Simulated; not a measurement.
Hs2+, configuration [Rn] 5f14 6d5 7s1.

Calculated with a radial shooting solver on a logarithmic mesh with Libxc functionals: scalar-relativistic Kohn-Sham, exchange-only LDA, spin-polarised, spherical densities, point nucleus; open shells are filled with parallel spins first (spin-orbit coupling, left out, can overturn this in heavy ions).

Energy parts (hartree):
total: -42591.8292
kinetic: 55414.5311
electron-nucleus: -112661.6270
Hartree: 15260.6611
exchange: -605.3942

Orbitals (lengths in bohr, moments of r in powers of bohr):
| orbital | occ. | eigenvalue (hartree) | <r^2> | <1/r> |
|---|---|---|---|---|
| 1s up | 1 | -6432.903 | 0.0001582 | 173.7 |
| 1s down | 1 | -6432.903 | 0.0001582 | 173.7 |
| 2s up | 1 | -1286.999 | 0.002315 | 40.88 |
| 2s down | 1 | -1286.994 | 0.002315 | 40.88 |
| 2p up | 3 | -986.1304 | 0.002342 | 29.83 |
| 2p down | 3 | -986.1255 | 0.002342 | 29.83 |
| 3s up | 1 | -341.4662 | 0.01502 | 14.64 |
| 3s down | 1 | -341.4638 | 0.01502 | 14.64 |
| 3p up | 3 | -260.9018 | 0.01765 | 11.65 |
| 3p down | 3 | -260.8994 | 0.01765 | 11.65 |
| 3d up | 5 | -209.2819 | 0.01499 | 10.55 |
| 3d down | 5 | -209.2782 | 0.01499 | 10.55 |
| 4s up | 1 | -95.72320 | 0.06738 | 6.400 |
| 4s down | 1 | -95.71852 | 0.06738 | 6.400 |
| 4p up | 3 | -69.67505 | 0.08411 | 5.264 |
| 4p down | 3 | -69.67041 | 0.08410 | 5.264 |
| 4d up | 5 | -50.02631 | 0.09068 | 4.724 |
| 4d down | 5 | -50.02102 | 0.09067 | 4.724 |
| 4f up | 7 | -31.20594 | 0.08296 | 4.375 |
| 4f down | 7 | -31.20102 | 0.08295 | 4.375 |
| 5s up | 1 | -24.25208 | 0.2638 | 3.013 |
| 5s down | 1 | -24.24206 | 0.2638 | 3.013 |
| 5p up | 3 | -15.67632 | 0.3521 | 2.480 |
| 5p down | 3 | -15.66659 | 0.3521 | 2.480 |
| 5d up | 5 | -8.65744 | 0.4606 | 2.104 |
| 5d down | 5 | -8.64585 | 0.4596 | 2.106 |
| 5f up | 7 | -2.23584 | 0.7637 | 1.622 |
| 5f down | 7 | -2.20757 | 0.7459 | 1.634 |
| 6s up | 1 | -4.56552 | 1.169 | 1.323 |
| 6s down | 1 | -4.50976 | 1.151 | 1.334 |
| 6p up | 3 | -2.43031 | 1.882 | 1.007 |
| 6p down | 3 | -2.32340 | 1.821 | 1.026 |
| 6d up | 5 | -0.86354 | 4.136 | 0.6690 |
| 6d down | 0 | -0.69151 | 4.068 | 0.6855 |
| 6f up | 0 | -0.16881 | 35.53 | 0.2208 |
| 6f down | 0 | -0.12847 | 80.56 | 0.1365 |
| 7s up | 1 | -0.90457 | 6.782 | 0.5126 |
| 7s down | 0 | -0.71615 | 7.227 | 0.5008 |
| 7p up | 0 | -0.52452 | 12.27 | 0.3770 |
| 7p down | 0 | -0.38400 | 15.71 | 0.3324 |

The highest occupied level is 6d up at -23.498 eV. Spin moment in Bohr magnetons: 6.

Time and hardware: the run behind this took 0.42 s (wall time) on one thread (processor not recorded).
